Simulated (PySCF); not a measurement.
Isomers of C4H8FNSi2. Computed with TDDFT CAM-B3LYP/def2-SVPD, vertical, gas phase, core orbitals frozen in the response (PySCF). Geometries: GFN2-xTB; one conformer of each isolated species. Triplets are in the Tamm–Dancoff approximation.

A. `C#C[C@@H]1[SiH2]N[SiH2][C@H]1F`
B. `N([Si@](C#C)(F)C[SiH3])=C`
C. `N#C/C(=C\F)C([SiH3])[SiH3]`
D. `N#C[C@H](F)/C([SiH3])=C\[SiH3]`

Lowest singlet levels (six at most, fewer where fewer were computed) with oscillator strengths:

1. 213 nm (f 0.002); 194 nm (f 0.358); 177 nm (f 0.052); 173 nm (f 0.010); 165 nm (f 0.006); 163 nm (f 0.002); T1 3.96 eV
2. 199 nm (f 0.005); 194 nm (f 0.000); 184 nm (f 0.015); 179 nm (f 0.001); 175 nm (f 0.002); 175 nm (f 0.016); T1 5.45 eV
3. 303 nm (f 0.000); 203 nm (f 0.000); 196 nm (f 0.001); 195 nm (f 0.001); 185 nm (f 0.045); 170 nm (f 0.013); T1 3.50 eV
4. 217 nm (f 0.270); 189 nm (f 0.007); 184 nm (f 0.002); 183 nm (f 0.000); 172 nm (f 0.039); 167 nm (f 0.005); T1 3.43 eV

Question: Which spectrum belongs to which structure?

Answer: 1 = D, 2 = A, 3 = B, 4 = C.
- A: S1 at 6.24 eV, HOMO→LUMO (69%), HOMO-1→LUMO (26%); Löwdin shares by element: HOMO nitrogen 31%, carbon 22% or more, silicon 11% or more (atoms not listed hold the other 36%); LUMO silicon 43%, hydrogen 14% or more, nitrogen 8% (atoms not listed hold the other 34%); HOMO -8.77 and LUMO 0.82 eV.
- B: S1 at 4.10 eV, HOMO→LUMO (94%); Löwdin shares by element: HOMO nitrogen 57%, carbon 17% or more, hydrogen 6% or more, silicon 6% or more; LUMO carbon 38% or more, nitrogen 30%, hydrogen 13% or more (atoms not listed hold the other 20%); HOMO -8.80 and LUMO -0.04 eV.
- C: S1 at 5.71 eV, HOMO→LUMO (96%); Löwdin shares by element: HOMO carbon 59% or more, fluorine 11% (atoms not listed hold the other 31%); LUMO carbon 60% or more, nitrogen 16% (atoms not listed hold the other 24%); HOMO -8.87 and LUMO -0.51 eV; point group Cs, 1 of its 6 listed states under f = 0.0005.
- D: S1 at 5.82 eV, HOMO-1→LUMO (94%); Löwdin shares by element: HOMO carbon 64% or more, silicon 12% (atoms not listed hold the other 25%); LUMO carbon 60% or more, silicon 12% or more (atoms not listed hold the other 28%); HOMO -9.72 and LUMO -0.50 eV.
C and D have S1 within 0.11 eV of each other; their strongest listed levels stand at 5.71 eV (f 0.270) and 6.38 eV (f 0.358).

Run times: 4 timed runs behind this (TDDFT CAM-B3LYP/def2-SVPD; inputs of 16 atoms) took 67 s to 2.9 min of wall time each, on one thread of various Arm Neoverse processors. The hosts were shared with other jobs.
